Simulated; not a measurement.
Results of a calculation; reference values are marked as such.
Species: Si2+. Configuration: [Ne] 3s1.75 3p0.25 (fractional occupations, a model configuration).

Level of theory: non-relativistic Kohn-Sham, PBE, spin-polarised, spherical densities, point nucleus; open shells are filled with parallel spins first (a radial shooting solver on a logarithmic mesh with Libxc functionals).

Energy parts (Ry):
| part | energy |
|---|---|
| total | -576.52014 |
| kinetic | 575.74011 |
| electron-nucleus | -1355.80082 |
| Hartree | 243.69638 |
| exchange-correlation | -40.15581 |

Orbitals (lengths in bohr, moments of r in powers of bohr; r(max) is where P^2 peaks):
| orbital | occ. | eigenvalue (Ry) | r(max) |
|---|---|---|---|
| 1s up | 1 | -132.5532 | 0.07298 |
| 1s down | 1 | -132.5482 | 0.07298 |
| 2s up | 1 | -11.79936 | 0.4558 |
| 2s down | 1 | -11.79237 | 0.4558 |
| 2p up | 3 | -8.62404 | 0.3879 |
| 2p down | 3 | -8.61628 | 0.3880 |
| 3s up | 1 | -2.13246 | 1.700 |
| 3s down | 0.75 | -2.07464 | 1.692 |
| 3p up | 0.25 | -1.54508 | 1.904 |
| 3p down | 0 | -1.48902 | 1.903 |

The highest occupied level is 3p up at -21.022 eV. The spin density at the nucleus is 1.421 e/bohr^3 (1s 0.003, 2s 0.004, 3s 1.415), a Fermi contact field of 74.5 T. Spin moment in Bohr magnetons: 0.5. The electron density at the nucleus is 1771 e/bohr^3. The density falls to 0.001 e/bohr^3 at r = 3.47 bohr. Virial ratio -V/T = 2.00135. Summed over all electrons, <r^2> = 12.05 bohr^2, which gives a Langevin (diamagnetic) susceptibility term of -9.55 x 10^-6 cm^3/mol.

The run behind this took 0.14 s of wall time on one thread (processor not recorded).
